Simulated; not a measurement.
Input:

```yaml
crystal:
  periodic: [false, false, false]
  atoms:
    - { symbol: B, position_ang: [0.222742, 0.044019, 0.242213] }
    - { symbol: O, position_ang: [-0.294392, -0.194228, 1.694735] }
    - { symbol: H, position_ang: [-1.206979, -0.541412, 1.684325] }
    - { symbol: O, position_ang: [1.407306, -0.677013, 0.065251] }
    - { symbol: H, position_ang: [1.63308, -0.742336, -0.876874] }
    - { symbol: H, position_ang: [-0.686046, 4.9e-05, -0.589485] }
    - { symbol: P, position_ang: [0.417751, 2.123136, 0.776686] }
    - { symbol: H, position_ang: [1.66007, 2.821523, 0.870432] }
    - { symbol: H, position_ang: [-0.408401, 3.081606, 0.117563] }
    - { symbol: H, position_ang: [-0.221233, 1.051156, 1.914255] }
basis:
  gaussian: { orbitals: def2-SVP }
hamiltonian:
  xc: pbe
phonons: {}
```

Run as:

```bash
$ dft run input.yaml --threads 2 --pin off --max-ram 3072MiB --backend cpu --events-out ev --progress --plain --runs-dir out
```

Hardware: 2 threads of Arm Neoverse V2, on a shared host.

Question: Roughly how long does this run take, and how much memory?

Answer: 44 s, with a peak of 0.11 GiB, for 0 ionic steps.
